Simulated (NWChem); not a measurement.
```csv
,SMILES,formula,geometry optimised at
A,NB(N)Cl,BN2H4Cl,PBE0/def2-SVP
B,[Cl][Ca][Br],CaBrCl,PBE0/def2-SVP
C,[NH2][In]([NH2])[Cl],InN2H4Cl,PBE0/def2-SVP
D,[NH2][Ga]([Cl])[NH2],GaN2H4Cl,PBE0/def2-SVP
```

Task: Rank by static isotropic polarisability, lowest first, as NWChem gives it at PBE/def2-SVPD; def2 core potentials past Kr. Flexible species stand in one conformer each, which need not be the lowest.

Result: A (48.4 bohr³), D (61.6 bohr³), B (70.1 bohr³), C (72.2 bohr³)
